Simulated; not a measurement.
Consider the formal exchange of groups at the Si–C bond: `C#CCC[SiH3]` + `C=[CH][Al]([F])[F]` → `C=[CH][Al]([F])[SiH3]` + `C#CCCF`.

Isolated molecules relaxed with PBE0-D4/def2-TZVP; ΔE leaves out vibrations. CCSD(T)/CBS adds triple-zeta CCSD(T) − MP2 to the extrapolated MP2 energy (def2 sets, frozen cores). Functionals use def2-TZVPP. B3LYP here is the variant with VWN-RPA as its local correlation; programs differ in this. Each species was taken in one conformer, which may not be the lowest.

```
        level  ΔE (eV)
        B3LYP     2.53
HF/def2-TZVPP     2.59
```

(1) What does CCSD(T)/CBS give? (An estimate is asked.)

Largest T1 diagnostic among the species: 0.013.

Results:

(1) Computed: +2.67 eV. The listed levels differ from it by -0.14, -0.08 eV.

From PBE to PBE0 (25 % exact exchange), in def2-TZVPP and without D4, ΔE moves by +0.08 eV.

CCSD(T)/CBS has its own doubt, a few kJ/mol and more with outer-core shells, so smaller differences from it don't rank the levels.

Wall times of runs on species here: PBE0-D4/def2-TZVP vibrational analysis (2 runs), 1.8 to 1.9 min each. They ran on 2 to 4 threads (processor not recorded). Development build of the program.
